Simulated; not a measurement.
Species: Lu+. Configuration: [Xe] 4f14 6s2 (the NIST ground configuration).

Calculated with a radial shooting solver on a logarithmic mesh with Libxc functionals: Dirac Kohn-Sham, B86b exchange with PBE correlation, spin-unpolarised, spherical densities, finite nucleus; Fermi nuclear charge, rms radius 5.37 fm.

Energy parts (hartree):
total: -14580.1650
kinetic: 16247.3952
electron-nucleus: -36230.4190
Hartree: 5705.8843
exchange-correlation: -303.0255

Orbitals (lengths in bohr, moments of r in powers of bohr; <r^-3> diverges for s and p1/2; r(max) is where P^2 peaks):
1s1/2: occ. 2; eigenvalue (hartree) -2321.011; r(max) 0.01213; <r> 0.01932; small-component weight 7.11e-02
2s1/2: occ. 2; eigenvalue (hartree) -395.1299; r(max) 0.06949; <r> 0.08124; small-component weight 1.60e-02
2p1/2: occ. 2; eigenvalue (hartree) -377.2065; r(max) 0.05192; <r> 0.06740; small-component weight 1.61e-02
2p3/2: occ. 4; eigenvalue (hartree) -336.1329; r(max) 0.05845; <r> 0.07501; <r^-3> 14150; small-component weight 1.46e-02
3s1/2: occ. 2; eigenvalue (hartree) -89.79281; r(max) 0.1960; <r> 0.2121; small-component weight 5.22e-03
3p1/2: occ. 2; eigenvalue (hartree) -81.85082; r(max) 0.1838; <r> 0.2020; small-component weight 5.16e-03
3p3/2: occ. 4; eigenvalue (hartree) -73.08984; r(max) 0.1973; <r> 0.2162; <r^-3> 3145; small-component weight 4.75e-03
3d3/2: occ. 4; eigenvalue (hartree) -59.58996; r(max) 0.1552; <r> 0.1898; <r^-3> 539.7; small-component weight 4.63e-03
3d5/2: occ. 6; eigenvalue (hartree) -57.67729; r(max) 0.1589; <r> 0.1942; <r^-3> 465.5; small-component weight 4.52e-03
4s1/2: occ. 2; eigenvalue (hartree) -18.13535; r(max) 0.4466; <r> 0.4779; small-component weight 1.69e-03
4p1/2: occ. 2; eigenvalue (hartree) -14.89898; r(max) 0.4475; <r> 0.4850; small-component weight 1.61e-03
4p3/2: occ. 4; eigenvalue (hartree) -12.90667; r(max) 0.4761; <r> 0.5176; <r^-3> 715.1; small-component weight 1.45e-03
4d3/2: occ. 4; eigenvalue (hartree) -7.58211; r(max) 0.4758; <r> 0.5410; <r^-3> 106.0; small-component weight 1.26e-03
4d5/2: occ. 6; eigenvalue (hartree) -7.21845; r(max) 0.4851; <r> 0.5525; <r^-3> 89.60; small-component weight 1.22e-03
4f5/2: occ. 6; eigenvalue (hartree) -0.70923; r(max) 0.4661; <r> 0.7133; <r^-3> 14.31; small-component weight 7.77e-04
4f7/2: occ. 8; eigenvalue (hartree) -0.65321; r(max) 0.4715; <r> 0.7287; <r^-3> 13.60; small-component weight 7.56e-04
5s1/2: occ. 2; eigenvalue (hartree) -2.56551; r(max) 1.044; <r> 1.170; small-component weight 3.47e-04
5p1/2: occ. 2; eigenvalue (hartree) -1.66843; r(max) 1.133; <r> 1.309; small-component weight 2.75e-04
5p3/2: occ. 4; eigenvalue (hartree) -1.41267; r(max) 1.221; <r> 1.419; <r^-3> 89.74; small-component weight 2.35e-04
6s1/2: occ. 2; eigenvalue (hartree) -0.40702; r(max) 2.868; <r> 3.263; small-component weight 4.57e-05

The highest occupied level is 6s1/2 at -11.076 eV. For comparison, the ionisation energy in NIST's Atomic Spectra Database is 14.13 eV (semi-empirical). In exact Kohn-Sham theory the highest level is minus the ionisation energy, but local and semilocal functionals leave it too shallow, through self-interaction and a potential that decays too fast; potentials with the right tail come closer. The density falls to 0.001 e/bohr^3 at r = 4.63 bohr. The electron density at the nucleus is 1.112e+06 e/bohr^3.

The run behind this needed 0.23 s of wall time on one thread (processor not recorded).
